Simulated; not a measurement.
Mo(CH)Cl3 (CHCl₃Mo). Charge 0, multiplicity 1. Geometry PBE0-D4/def2-SVP; atoms count from 1.

```xyz
6

Mo   -0.461    0.133    0.056
C     1.160   -0.334   -0.140
H     2.205   -0.635   -0.266
Cl   -1.068   -0.855    1.993
Cl   -1.478   -0.695   -1.782
Cl   -0.358    2.386    0.140
```

In the def2 sets Mo takes a core potential; there is no spin–orbit coupling. The restricted singlet is unstable towards broken spin symmetry in Hartree–Fock (as tested in another run); at PBE0-D4/def2-TZVP this wasn't settled.

Q: Estimate the Mulliken populations from the PBE0/def2-TZVP orbitals of the program.

A: 
```csv
atom,charge (e),d electrons
Mo1,0.82,4.19
C2,0.01,–
H3,0.19,–
Cl4,-0.34,–
Cl5,-0.34,–
Cl6,-0.34,–
```
Mulliken values and Mayer orders depend strongly on the basis.

Q: And the Mayer bond orders between bonded heavy atoms (over 0.3)?

A: Mo1–C2 2.66 (1.70 Å); Mo1–Cl4 1.19 (2.26 Å); Mo1–Cl5 1.19 (2.26 Å); Mo1–Cl6 1.19 (2.26 Å).
